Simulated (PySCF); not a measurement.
FNa, singlet, geometry from GFN2-xTB (such geometries of metal compounds can be far from the true shape).

Input for PySCF:
```python
from pyscf import gto, scf, dft

mol = gto.M(
    atom='''
Na   -0.00000000   -0.00000000   -0.78691227
F     0.00000000    0.00000000    0.96178167
''',
    basis='6-31g**',
    verbose=4,
    symmetry=True,
)

mf = dft.RKS(mol)
mf.xc = 'blyp'
mf.kernel()
mf.analyze()
```

What number of basis functions does BLYP/6-31G** (PySCF) give?

32

What is the computed HOMO-LUMO gap (BLYP/6-31G**)?

2.70 eV

Predict the total energy from BLYP/6-31G**.

-262.1296 Eh
